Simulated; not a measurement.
Consider the ligand exchange at the Si–N bond: `[SiH3]N[SiH2][SeH]` + `N=C(O)F` → `N=C(F)O[SiH3]` + `N[SiH2][SeH]`.

Calculated with an electronic-structure code (gas phase, PBE0-D4/def2-TZVP geometries, no zero-point term in ΔE). CCSD(T)/CBS is the MP2 limit (def2-TZVPP, def2-QZVPP) plus CCSD(T) − MP2 in def2-TZVPP, frozen cores. Functionals use def2-TZVPP. For Se outer-core shells are correlated without core-valence functions, which leaves a few kJ/mol of doubt a bond. Scalar relativity is left out up to krypton. Each species was taken in one conformer, which may not be the lowest.

```json
{"level": "r2SCAN-D4", "ΔE (kcal/mol)": "-2.4"}
{"level": "ωB97X-V", "ΔE (kcal/mol)": "-2.3"}
{"level": "HF/def2-QZVPP", "ΔE (kcal/mol)": "-4.1"}
{"level": "MP2/def2-QZVPP", "ΔE (kcal/mol)": "-2.2"}
```

What does CCSD(T)/CBS give? (Best estimate.)

The program gave: -2.5 kcal/mol. The listed levels differ from it by 0.1, 0.2, -1.6, 0.3 kcal/mol.

Largest T1 diagnostic among the species: 0.013.

The D4 term adds +1.2 kcal/mol with B3LYP and +0.7 kcal/mol with PBE0; it sums over pairs of atoms, weighted by their polarisabilities, and B3LYP, whose exchange is more repulsive, gets the larger term. In def2-TZVPP, CCSD(T) changes the Hartree–Fock value by +1.5 kcal/mol (the triples alone add +0.1 kcal/mol) and MP2 changes it by +1.8 kcal/mol.

B3LYP here is the variant with VWN-RPA as its local correlation; programs differ in this.

CCSD(T)/CBS has its own doubt, a few kJ/mol and more with outer-core shells, so smaller differences from it don't rank the levels.

Wall-clock times of runs on species here (6 to 11 atoms): PBE0-D4/def2-TZVPP single point (4 runs), 1.2 to 7.5 s each; wB97X-V/def2-TZVPP single point (4 runs), 3.7 to 20 s each; PBE0-D4/def2-TZVP relaxation (4 runs), 15 to 96 s each; CCSD(T)/def2-TZVPP single point (4 runs), 21 s to 3.5 min each. They ran on 2 to 4 threads of various Arm Neoverse and Intel Xeon processors. The hosts were shared, so the times are rough. The program was a development build.
